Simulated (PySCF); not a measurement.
Isomers of C2H14OSi5, mass 193.989 u with the commonest isotopes. Method: PBE0/pcSseg-1 in PySCF (dipole) on a GFN2-xTB geometry, gas phase. One conformer each, none proved a minimum here; rigid rotors.

Question: Order these by dipole moment, largest first.
A. `[CH2:1]=[CH:2][SiH2:3][Si:4]([SiH3:5])([SiH3:6])[SiH2:7][OH:8]` with C1–C2–Si3–Si4 88°, C2–Si3–Si4–Si5 -65°, Si3–Si4–Si7–O8 59°, Si4–Si7–O8–H 179°
B. `[CH3:1][O:2][Si@@H:3]1[SiH2:4][SiH2:5][SiH2:6][Si@H:7]1[CH3:8]` with C1–O2–Si3–Si4 174°, O2–Si3–Si4–Si5 -86°, Si3–Si4–Si5–Si6 -15°, Si4–Si5–Si6–Si7 -2°, Si5–Si6–Si7–C8 -99°
C. `[CH3:1][CH2:2][O:3][SiH:4]1[SiH2:5][SiH2:6][SiH2:7][SiH2:8]1` with C1–C2–O3–Si4 -156°, C2–O3–Si4–Si5 172°, O3–Si4–Si5–Si6 -90°, Si4–Si5–Si6–Si7 -14°, Si5–Si6–Si7–Si8 0°, Si6–Si7–Si8–Si4 13°
D. `[OH:1][CH2:2][CH2:3][SiH:4]1[SiH2:5][SiH2:6][SiH2:7][SiH2:8]1` with H–O1–C2–C3 72°, O1–C2–C3–Si4 47°, C2–C3–Si4–Si5 -70°, C3–Si4–Si5–Si6 95°, Si4–Si5–Si6–Si7 7°, Si5–Si6–Si7–Si8 8°, Si6–Si7–Si8–Si4 -21°
E. `[SiH3:1][CH2:2][O:3][Si@H:4]1[CH2:5][SiH2:6][SiH2:7][SiH2:8]1` with Si1–C2–O3–Si4 -84°, C2–O3–Si4–C5 -172°, O3–Si4–C5–Si6 155°, Si4–C5–Si6–Si7 -37°, C5–Si6–Si7–Si8 22°, Si6–Si7–Si8–Si4 -4°

Answer: D (2.67 D), A (1.85 D), B (1.64 D), C (1.34 D), E (0.88 D).

Question: Order these by rotational constant A, smallest first.
A. `[OH:1][CH2:2][CH2:3][SiH:4]1[SiH2:5][SiH2:6][SiH2:7][SiH2:8]1` with H–O1–C2–C3 72°, O1–C2–C3–Si4 47°, C2–C3–Si4–Si5 -70°, C3–Si4–Si5–Si6 95°, Si4–Si5–Si6–Si7 7°, Si5–Si6–Si7–Si8 8°, Si6–Si7–Si8–Si4 -21°
B. `[CH3:1][O:2][Si@@H:3]1[SiH2:4][SiH2:5][SiH2:6][Si@H:7]1[CH3:8]` with C1–O2–Si3–Si4 174°, O2–Si3–Si4–Si5 -86°, Si3–Si4–Si5–Si6 -15°, Si4–Si5–Si6–Si7 -2°, Si5–Si6–Si7–C8 -99°
C. `[CH2:1]=[CH:2][SiH2:3][Si:4]([SiH3:5])([SiH3:6])[SiH2:7][OH:8]` with C1–C2–Si3–Si4 88°, C2–Si3–Si4–Si5 -65°, Si3–Si4–Si7–O8 59°, Si4–Si7–O8–H 179°
D. `[SiH3:1][CH2:2][O:3][Si@H:4]1[CH2:5][SiH2:6][SiH2:7][SiH2:8]1` with Si1–C2–O3–Si4 -84°, C2–O3–Si4–C5 -172°, O3–Si4–C5–Si6 155°, Si4–C5–Si6–Si7 -37°, C5–Si6–Si7–Si8 22°, Si6–Si7–Si8–Si4 -4°
E. `[CH3:1][CH2:2][O:3][SiH:4]1[SiH2:5][SiH2:6][SiH2:7][SiH2:8]1` with C1–C2–O3–Si4 -156°, C2–O3–Si4–Si5 172°, O3–Si4–Si5–Si6 -90°, Si4–Si5–Si6–Si7 -14°, Si5–Si6–Si7–Si8 0°, Si6–Si7–Si8–Si4 13°
F. `[CH3:1][Si@@H:2]1[Si@@H:3]([CH3:4])[SiH2:5][Si@@H:6]1[O:7][SiH3:8]` with Si5–Si6–O7–Si8 -47°
G. `[CH3:1][O:2][Si@H:3]1[CH2:4][SiH2:5][SiH2:6][SiH2:7][SiH2:8]1` with C1–O2–Si3–C4 -179°, O2–Si3–C4–Si5 42°, Si3–C4–Si5–Si6 61°, C4–Si5–Si6–Si7 -39°, Si5–Si6–Si7–Si8 31°

Answer: C (799.9 MHz), B (855.2 MHz), G (920.2 MHz), A (964.3 MHz), E (995.3 MHz), F (1210 MHz), D (1763 MHz).

Question: Order these by out-of-plane moment Σ m c² = (Ia + Ib − Ic)/2, smallest first.
A. `[CH3:1][O:2][Si@@H:3]1[SiH2:4][SiH2:5][SiH2:6][Si@H:7]1[CH3:8]` with C1–O2–Si3–Si4 174°, O2–Si3–Si4–Si5 -86°, Si3–Si4–Si5–Si6 -15°, Si4–Si5–Si6–Si7 -2°, Si5–Si6–Si7–C8 -99°
B. `[CH3:1][Si@@H:2]1[Si@@H:3]([CH3:4])[SiH2:5][Si@@H:6]1[O:7][SiH3:8]` with Si5–Si6–O7–Si8 -47°
C. `[CH3:1][CH2:2][O:3][SiH:4]1[SiH2:5][SiH2:6][SiH2:7][SiH2:8]1` with C1–C2–O3–Si4 -156°, C2–O3–Si4–Si5 172°, O3–Si4–Si5–Si6 -90°, Si4–Si5–Si6–Si7 -14°, Si5–Si6–Si7–Si8 0°, Si6–Si7–Si8–Si4 13°
D. `[CH3:1][O:2][Si@H:3]1[CH2:4][SiH2:5][SiH2:6][SiH2:7][SiH2:8]1` with C1–O2–Si3–C4 -179°, O2–Si3–C4–Si5 42°, Si3–C4–Si5–Si6 61°, C4–Si5–Si6–Si7 -39°, Si5–Si6–Si7–Si8 31°
E. `[OH:1][CH2:2][CH2:3][SiH:4]1[SiH2:5][SiH2:6][SiH2:7][SiH2:8]1` with H–O1–C2–C3 72°, O1–C2–C3–Si4 47°, C2–C3–Si4–Si5 -70°, C3–Si4–Si5–Si6 95°, Si4–Si5–Si6–Si7 7°, Si5–Si6–Si7–Si8 8°, Si6–Si7–Si8–Si4 -21°
F. `[SiH3:1][CH2:2][O:3][Si@H:4]1[CH2:5][SiH2:6][SiH2:7][SiH2:8]1` with Si1–C2–O3–Si4 -84°, C2–O3–Si4–C5 -172°, O3–Si4–C5–Si6 155°, Si4–C5–Si6–Si7 -37°, C5–Si6–Si7–Si8 22°, Si6–Si7–Si8–Si4 -4°
G. `[CH2:1]=[CH:2][SiH2:3][Si:4]([SiH3:5])([SiH3:6])[SiH2:7][OH:8]` with C1–C2–Si3–Si4 88°, C2–Si3–Si4–Si5 -65°, Si3–Si4–Si7–O8 59°, Si4–Si7–O8–H 179°
H. `[SiH3:1][Si:2]1([SiH3:3])[SiH2:4][CH2:5][CH2:6][O:7][SiH2:8]1` with Si1–Si2–Si4–C5 -155°, Si2–Si4–C5–C6 56°, Si4–C5–C6–O7 -73°, C5–C6–O7–Si8 78°

Answer: F (46.79 u·Å²), B (112.06 u·Å²), D (145.90 u·Å²), A (175.34 u·Å²), C (182.26 u·Å²), E (200.89 u·Å²), G (246.88 u·Å²), H (252.01 u·Å²).

```tsv
SMILES	point group	Ia (u·Å²)	Ib (u·Å²)	Ic (u·Å²)	κ	μa (D)	μb (D)	μc (D)
CO[Si@@H]1[SiH2][SiH2][SiH2][Si@H]1C	C1	590.95	684.80	925.07	0.24	1.08	1.23	0.12
CCO[SiH]1[SiH2][SiH2][SiH2][SiH2]1	C1	507.76	856.97	1000.22	-0.66	1.23	0.52	0.08
[SiH3]CO[Si@H]1C[SiH2][SiH2][SiH2]1	C1	286.71	1243.83	1436.95	-0.92	0.74	0.36	0.31
OCC[SiH]1[SiH2][SiH2][SiH2][SiH2]1	C1	524.07	647.41	769.69	-0.19	2.29	0.50	1.27
[SiH3][Si]1([SiH3])[SiH2]CCO[SiH2]1	C1	513.70	874.22	883.90	-0.97	0.50	0.34	0.71
CO[Si@H]1C[SiH2][SiH2][SiH2][SiH2]1	C1	549.19	671.56	928.96	0.11	1.21	0.34	0.09
C[Si@@H]1[Si@@H](C)[SiH2][Si@@H]1O[SiH3]	C1	417.82	888.21	1081.91	-0.73	0.58	0.74	0.26
C=C[SiH2][Si]([SiH3])([SiH3])[SiH2]O	C1	631.82	845.47	983.53	-0.41	0.17	1.56	0.99
```

Time and hardware: 8 timed runs behind this (PBE0/pcSseg-1 NMR shielding; inputs of 22 atoms) needed 62 s to 3 min of wall time each (median 98 s), on one thread of Intel Xeon or Intel Xeon at 2.5 GHz. The hosts were shared, so the times are rough.
